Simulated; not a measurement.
Neutral antimony, configuration [Kr] 4d10 5s2 5p1 6p2 (not the ground configuration). Calculated with a radial shooting solver on a logarithmic mesh with Libxc functionals: Dirac Kohn-Sham, exchange-only LDA, spin-unpolarised, spherical densities, finite nucleus; open shells fill j = l - 1/2 first; Fermi nuclear charge, rms radius 4.6802 fm.

Spin-orbit splittings of the eigenvalues, e(l+1/2) - e(l-1/2), with zeta = 2 splitting/(2l+1) and mean radii in bohr:

shell  occ.  splitting (eV)  zeta (eV)  <r> j=l-1/2  <r> j=l+1/2
2p        6           251.4      167.6       0.1033       0.1088
3p        6           46.37      30.92       0.3212       0.3326
3d       10           9.647      3.859       0.3036       0.3072
4p        6           8.673      5.782       0.8324       0.8621
4d       10           1.254     0.5016        1.022        1.035
5p        1          0.8392     0.5595        2.506        2.603
5d        0         0.04073    0.01629        4.955        5.019
6p        2         0.09386    0.06257        7.353        7.580

Run time: the calculation behind this took 0.2 s (wall time) on one thread of Intel Xeon Platinum 8259CL. The host was shared, so the time is rough.
